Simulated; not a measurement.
Consider the ligand exchange at the Si–C bond: `CO[SiH](F)CC[SiH2]F` + H₂S → `CO[SiH](F)S` + `CC[SiH2]F`.

Isolated molecules relaxed with PBE0-D4/def2-TZVP; ΔE leaves out vibrations. CCSD(T)/CBS is the MP2 limit (def2-TZVPP, def2-QZVPP) plus CCSD(T) − MP2 in def2-TZVPP, frozen cores. This one scheme is used for every species. DFT in def2-TZVPP. Each species was taken in one conformer, which may not be the lowest.

CCSD(T)/CBS gives -62.3 kJ/mol.

(1) Another level gave -59.5 kJ/mol. Which?
A. RPA@PBE/def2-TZVPP
B. B97M-V/def2-TZVPP
C. HF/def2-TZVPP
D. CCSD(T)/def2-TZVPP

Largest T1 diagnostic among the species: 0.012.

Answers

(1) D. CCSD(T)/def2-TZVPP -59.5, B97M-V -66.4, HF/def2-TZVPP -71.3, RPA@PBE/def2-TZVPP -55.3 kJ/mol.

In def2-TZVPP, CCSD(T) changes the Hartree–Fock value by +11.7 kJ/mol (the triples alone add +0.5 kJ/mol) and MP2 changes it by +7.9 kJ/mol. Leaving LDA and LC-ωPBE aside and taking each functional with its dispersion term where it has one, the values, not all of them listed here, spread over 9.8 kJ/mol, from B2PLYP to BLYP-D4. LDA lies +9.7 kJ/mol from PBE without D4.

CCSD(T)/CBS has its own doubt, a few kJ/mol and more with outer-core shells, so smaller differences from it don't rank the levels.

Wall-clock times of runs on species here: PBE0-D4/def2-TZVP vibrational analysis (3 runs), 2.9 s to 2.4 min each. They ran on 2 to 4 threads of AMD EPYC 7R13 or Intel Xeon at 2.8 GHz (where recorded), plus one NVIDIA H100 GPU for one of the runs. Some shared hosts and GPUs; development build.
